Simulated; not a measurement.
Results of a calculation; reference values are marked as such.
Question: The mean radii <r> (bohr) of the occupied orbitals of an atom or ion are listed with their occupations. Level of theory: Dirac Kohn-Sham, PBEsol, spin-unpolarised, spherical densities, finite nucleus; Fermi nuclear charge, rms radius of each element as measured or else 0.836 A^(1/3) + 0.57 fm (a radial shooting solver on a logarithmic mesh with Libxc functionals).

| orbital | occ. | <r> |
|---|---|---|
| 1s1/2 | 2 | 0.01457 |
| 2s1/2 | 2 | 0.06048 |
| 2p1/2 | 2 | 0.04922 |
| 2p3/2 | 4 | 0.05890 |
| 3s1/2 | 2 | 0.1573 |
| 3p1/2 | 2 | 0.1480 |
| 3p3/2 | 4 | 0.1656 |
| 3d3/2 | 4 | 0.1431 |
| 3d5/2 | 6 | 0.1484 |
| 4s1/2 | 2 | 0.3437 |
| 4p1/2 | 2 | 0.3428 |
| 4p3/2 | 4 | 0.3784 |
| 4d3/2 | 4 | 0.3775 |
| 4d5/2 | 6 | 0.3884 |
| 4f5/2 | 6 | 0.3838 |
| 4f7/2 | 8 | 0.3894 |
| 5s1/2 | 2 | 0.7262 |
| 5p1/2 | 2 | 0.7584 |
| 5p3/2 | 4 | 0.8332 |
| 5d3/2 | 4 | 0.9324 |
| 5d5/2 | 5 | 0.9564 |

Name the element and its charge. Open shells, if any, fill j = l - 1/2 first.

Answer: Z = 88, radium, charge +11: Ra11+ in [Xe] 4f14 5d9. The 1s radius gives Z: for a bare nucleus <r> = (2 gamma + 1)/(2Z) with gamma = sqrt(1 - (Z/c)^2), 0.01439 bohr for Z = 88, and screening makes it slightly larger (0.01457 here). The occupations add up to 77, and the charge is Z minus that.

Time and hardware: the run behind this took 0.2 s of wall time on one thread (processor not recorded).
